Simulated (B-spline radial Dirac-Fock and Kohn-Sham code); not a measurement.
Binding energies of Cm

System: neutral curium, [Rn] 5f7 6d1 7s2; nuclear rms radius 5.8153 fm (A = 247).

Input file task.json (cfg lists n, l and occupation; rrms is the nuclear radius in fm):

```json
{"items": [{
  "Z": 96,
  "q": 0,
  "cfg": [[1, 0, 2], [2, 0, 2], [2, 1, 6], [3, 0, 2], [3, 1, 6], [3, 2, 10], [4, 0, 2], [4, 1, 6], [4, 2, 10], [4, 3, 14], [5, 0, 2], [5, 1, 6], [5, 2, 10], [5, 3, 7], [6, 0, 2], [6, 1, 6], [6, 2, 1], [7, 0, 2]],
  "A": 247,
  "rrms": 5.8153,
  "do": ["binding"],
  "screen": [6, 2]
}]}
```

Command: `python xray_run.py task.json out`

Level of theory: Dirac-Fock (average of configuration) total-energy differences with a finite nucleus, the Breit interaction including its frequency dependence, and self-energy and vacuum-polarisation corrections; a radial B-spline solver. No correlation. Energies are counted from the vacuum level.

All terms are in eV, carry their sign (relaxation lowers the binding energy) and add up to the binding energy; ⟨r⟩ is the mean radius of the orbital in the initial state.

```tsv
subshell	−ε (Koopmans)	relaxation	Gaunt	retardation	self-energy	vacuum polarisation	binding energy	⟨r⟩ (bohr)
1s	129205.3	-111.25	-617.44	60.02	-406.75	108.30	128238.2	0.013
2s	24729.7	-67.69	-76.79	6.07	-68.50	17.71	24540.5	0.053
2p1/2	23856.8	-73.84	-129.01	11.87	-7.47	2.43	23660.7	0.043
2p3/2	19112.5	-66.88	-79.83	19.49	-6.35	-0.52	18978.4	0.053
3s	6420.0	-39.78	-15.48	1.25	-16.10	4.17	6354.1	0.138
3p1/2	6022.5	-41.50	-25.88	1.92	-2.18	0.63	5955.4	0.129
3p3/2	4906.5	-37.65	-15.50	4.00	-1.71	-0.16	4855.5	0.148
3d3/2	4286.8	-41.54	-11.52	1.15	0.99	-0.18	4235.7	0.128
3d5/2	4067.6	-40.30	-8.11	1.25	0.45	-0.17	4020.7	0.134
4s	1727.0	-20.20	-3.63	0.29	-4.34	1.13	1700.2	0.298
4p1/2	1544.1	-20.43	-6.17	0.43	-0.50	0.16	1517.6	0.296
4p3/2	1243.3	-18.39	-3.31	0.97	-0.38	-0.06	1222.1	0.332
4d3/2	953.3	-18.77	-1.94	0.16	0.31	-0.06	933.0	0.328
4d5/2	898.5	-18.18	-1.11	0.19	0.17	-0.06	879.5	0.338
4f5/2	516.0	-19.22	0.03	-0.11	0.28	-0.05	497.0	0.324
4f7/2	501.4	-18.90	0.41	-0.10	0.23	-0.05	483.0	0.330
5s	409.4	-9.61	-0.81	0.06	-1.10	0.29	398.2	0.618
5p1/2	333.7	-9.29	-1.35	0.08	-0.08	0.03	323.1	0.640
5p3/2	259.3	-8.15	-0.64	0.22	-0.05	-0.02	250.7	0.716
5d3/2	145.4	-7.28	-0.22	0.01	0.10	-0.02	138.0	0.793
5d5/2	134.0	-6.94	-0.06	0.02	0.07	-0.02	127.1	0.820
5f	13.82	-4.28	0.14	-0.03	0.05	-0.01	9.69	1.220
6s	67.22	-3.07	-0.14	0.01	-0.21	0.06	63.86	1.367
6p1/2	42.45	-2.75	-0.21	0.01	0.00	0.00	39.50	1.513
6p3/2	29.38	-2.10	-0.07	0.03	0.01	-0.01	27.24	1.762
6d	4.92	-0.60	0.01	0.00	0.02	0.00	4.34	3.185
7s	5.90	-0.28	-0.01	0.00	-0.02	0.00	5.59	4.082
```

For the deepest level, K (1s), the Breit terms make up -0.435 % of the binding energy, QED -0.233 % and orbital relaxation -0.087 %.

Spin-orbit splittings: 2p 4682.4 eV, 3p 1100.0 eV, 3d 215.0 eV, 4p 295.5 eV, 4d 53.53 eV, 4f 13.97 eV, 5p 72.38 eV, 5d 10.94 eV.

Going to the tabulated ground configuration of the next ion removes an electron from P4,5 (6d), computed at 4.34 eV. NIST lists 5.992241 eV as the ionisation energy of this species (measured), +1.65 eV from the computed value. Where a p, d or f shell is open in either ion the computed value averages over both j values and all terms, while the table refers to the lowest levels; that difference holds spin-orbit splitting (largest in heavy or highly charged ions), term energies where several electrons share open shells, and correlation, and it can reach 10 % or more.
